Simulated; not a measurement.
Consider the redistribution: `C[Si]([SiH3])(Cl)Cl` + `C[Si](O)(S)Cl` → `C[Si](O)([SiH3])S` + `C[Si](Cl)(Cl)Cl`.

Computed with an electronic-structure code on PBE0-D4/def2-TZVP structures; ΔE is electronic, products minus reactants. CCSD(T)/CBS adds triple-zeta CCSD(T) − MP2 to the extrapolated MP2 energy (def2 sets, frozen cores). Functionals use def2-TZVPP. Each species was taken in one conformer, which may not be the lowest.

```
             level  ΔE (kcal/mol)
               PBE            3.6
CCSD(T)/def2-TZVPP            3.7
```

(1) What does CCSD(T)/CBS give? (Estimate.)

Largest T1 diagnostic among the species: 0.012.

Results:

(1) The program gave: +3.8 kcal/mol. The listed levels differ from it by -0.2, -0.1 kcal/mol.

In def2-TZVPP, CCSD(T) changes the Hartree–Fock value by −1.0 kcal/mol (the triples alone add −0.1 kcal/mol) and MP2 changes it by −1.0 kcal/mol.

CCSD(T)/CBS has its own doubt, a few kJ/mol and more with outer-core shells, so smaller differences from it don't rank the levels.

Wall times of runs on species here (8 to 13 atoms): PBE0-D4/def2-TZVPP single point (4 runs), 2.9 to 4.7 s each; CCSD(T)/def2-TZVPP single point (4 runs), 81 s to 4.6 min each. They ran on 4 threads of Arm Neoverse V2 (where recorded). Some hosts were shared, so the times are rough. The program was a development build.
